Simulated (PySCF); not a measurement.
A GIAO shielding run with PySCF 2.14.0 with density-fitted response routines (density fitting, non-relativistic, gas phase) on SMILES CS(=O)(=O)C([SiH3])([SiH3])[SiH3], C$_{2}$H$_{12}$O$_{2}$SSi$_{3}$:

```
$ OMP_NUM_THREADS=1 python probes_run.py task.json out

{"job": {"kind": "nmr", "xc": "PBE0", "basis": "pcSseg-1"}, "charge": 0, "multiplicity": 1}
C      2.294984    -0.594549     0.422805
S      1.119582     0.412478    -0.545519
O      1.215662    -0.061306    -1.909200
O      1.464940     1.792527    -0.310304
C     -0.545325     0.110581    -0.043830
Si    -1.362845     1.717580    -0.671951
Si    -0.627967    -0.070292     1.834350
Si    -0.970924    -1.407723    -1.112563
H      1.967812    -1.626039     0.405733
H      2.346230    -0.207442     1.432111
H      3.255164    -0.496645    -0.070809
H     -2.808802     1.454467    -0.617542
H     -1.046747     2.825372     0.225954
H     -0.976625     1.998057    -2.049642
H     -0.086962    -1.378056     2.237082
H     -2.031807     0.014082     2.238262
H      0.146214     0.982840     2.496163
H     -1.184373    -1.100267    -2.517993
H      0.050656    -2.439496    -0.914853
H     -2.224017    -1.915490    -0.531289
```

Hardware: 1 thread of an Arm Neoverse V2, shared host. The job also computes population analyses, field gradients.

Problem. How large is the calculation?

Solution. 98 electrons, 224 basis functions and 1260 auxiliary functions.

Problem. How long does it take, and how much memory does it need?

Solution. 65 s of wall time, with 14 SCF cycles and 4 response iterations; peak memory 1.1 GiB. Times on a shared host scatter by some tens of per cent.
